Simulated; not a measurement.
Reactions of C$_{2}$H$_{5}$BrSn, SMILES `C[CH2][Sn][Br]`.

Calculated with an electronic-structure code (gas phase, PBE0-D4/def2-TZVP geometries, no zero-point term in ΔE). CCSD(T)/CBS is the MP2 limit (def2-TZVPP, def2-QZVPP) plus CCSD(T) − MP2 in def2-TZVPP, frozen cores. This one scheme is used for every species. Functionals use def2-TZVPP. B3LYP here is the variant with VWN-RPA as its local correlation; programs differ in this. def2 core potentials past Kr. For Br, Mg, Sn outer-core shells are correlated without core-valence functions, which leaves a few kJ/mol of doubt a bond. Scalar relativity is left out up to krypton. Each species was taken in one conformer, which may not be the lowest.

| reaction | B3LYP-D4 (kcal/mol) | B2PLYP (kcal/mol) | ωB97M-V (kcal/mol) | CCSD(T)/CBS(def2) (kcal/mol) |
| --- | --- | --- | --- | --- |
| `C[CH2][Sn][Br]` + CH₃OH → `C[O][Sn][Br]` + `CC` | -28.9 | -29.2 | -26.9 | -26.8 |
| `C[CH2][Sn][Br]` + `CNCO` → `CN(C)CO` + `[CH3][Sn][Br]` | 1.0 | 0.9 | 0.6 | 1.4 |
| `C[CH2][Sn][Br]` + NH₃ → `[NH2][Sn][Br]` + `CC` | -20.8 | -21.7 | -20.2 | -19.3 |
| `C[CH2][Sn][Br]` + HBr → `[Br][Sn][Br]` + `CC` | -45.8 | -45.6 | -43.6 | -43.2 |
| `C[CH2][Sn][Br]` + `CC` → `C[CH2][Sn][CH2]C` + HBr | 48.3 | 48.6 | 46.9 | 46.4 |
| `C[CH2][Sn][Br]` + `[CH3][Mg][OH]` → `C[O][Mg][CH3]` + `[CH3][Sn][Br]` | 9.5 | 9.5 | 10.3 | 11.5 |
| `C[CH2][Sn][Br]` + `C[Si]N` → `[CH3][Sn][Br]` + `CC[Si]N` | -0.3 | -0.3 | -0.7 | -0.1 |
| `C[CH2][Sn][Br]` + HCl → `[Cl][Sn][Br]` + `CC` | -42.6 | -42.4 | -40.7 | -39.6 |

Largest T1 diagnostic: 0.015, for `C[O][Sn][Br]`.

Wall times of runs on species here (2 to 15 atoms): PBE0-D4/def2-TZVPP single point (18 runs), 0.2 to 4.7 s each on 2 to 4 threads, plus one NVIDIA H100 GPU for one of the runs; PBE0-D4/def2-TZVP vibrational analysis (17 runs), 1.5 s to 4.2 min each on 2 to 4 threads. They ran on various AMD EPYC, Arm Neoverse and Intel Xeon processors (where recorded). Some hosts and some GPUs were shared with other jobs. The program was a development build.
